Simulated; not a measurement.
Results of a calculation; reference values are marked as such.
All-electron atom: neutral uranium in [Rn] 5f3 6d1.5 7s1 7p0.5 (fractional occupations, a model configuration). Level of theory: Dirac Kohn-Sham, LDA (Slater exchange, Perdew-Wang correlation), spin-unpolarised, spherical densities, point nucleus; open shells fill j = l - 1/2 first (a radial shooting solver on a logarithmic mesh with Libxc functionals).

Normalised radial functions P(r) = r R(r) (large component), r in bohr:

r	6d3/2
0.001061	0.0000
0.001473	0.0000
0.002045	0.0001
0.002839	0.0002
0.003973	0.0004
0.005515	0.0008
0.007656	0.0018
0.01063	0.0039
0.01487	0.0084
0.02065	0.0173
0.02866	0.0338
0.04011	0.0612
0.05568	0.0956
0.07729	0.1205
0.1073	0.1013
0.1501	0.0049
0.2084	-0.1259
0.2893	-0.1630
0.4016	-0.0110
0.562	0.2170
0.7802	0.2398
1.083	-0.0275
1.503	-0.3842
2.104	-0.5890
2.921	-0.5668
4.054	-0.4120
5.673	-0.2263
7.876	-0.0903
10.93	-0.0231
15.18	-0.0033

6d3/2: eigenvalue -2.779 eV, 3 radial nodes at r = 0.152, 0.408, 1.06 bohr, <r> = 3.20 bohr, 90 % of the charge inside 5.08 bohr.

Timing: the calculation behind this took 0.32 s of wall time on one thread (processor not recorded).
